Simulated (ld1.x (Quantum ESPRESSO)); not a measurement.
**BLYP ultrasoft dataset for Zr, scalar-relativistic all-electron reference.**

ld1.x (Quantum ESPRESSO) 7.5 input, shortened:

```
&input
   title='Zr', zed=40., rel=1, dft='BLYP', iswitch=3,
   config='[Kr] 4d2 5s2 5p0'
 /
 &inputp
   pseudotype=3, tm=.true., lloc=-2, rcloc=2.00,
   nlcc=.false.
 /
6
4S  1  0   2.00   0.00  1.55  1.85  0.0
5S  2  0   2.00   0.00  1.55  1.85  0.0
4P  2  1   6.00   0.00  1.80  2.05  0.0
5P  3  1   0.00   0.00  1.80  2.05  0.0
4D  3  2   2.00   0.00  2.30  3.15  0.0
4D  3  2   0.00   0.75  2.30  3.15  0.0
 &test
   configts(1)='4s2 4p6 4d2 5s2 5p0'
 /
```

All-electron outer shells of the reference configuration (BLYP, scalar-relativistic, ld1.x):

```tsv
shell	level (eV)	outermost node (bohr)	outermost maximum (bohr)
3p	-317.36	0.18	0.40
3d	-174.53	–	0.35
4s	-54.29	0.55	1.08
4p	-32.23	0.56	1.17
5s	-4.30	1.47	3.11
4d	-3.43	0.58	1.61
5p	-1.34	1.70	4.20
```

**Question.** Is the overlap operator S = 1 + Σ q|β⟩⟨β| positive definite (Bessel basis up to 400 Ry)?

**Answer.** Yes: its lowest eigenvalue is 0.17 (s channel).

Its largest configuration-test error is +906 meV (4s2 4p6 4d2 5s1 5p0). Test run stopped at test 2 of 7 (negative rho).

A Bessel basis up to 400 Ry misses an occupied level by 0.66 Ry, so cutoffs and ghosts were not judged. The potential misses its own reference levels by up to 1.6 eV, so it is not fit for use.

Run time: the run behind this took 2.1 s (wall time) on one thread (processor not recorded).
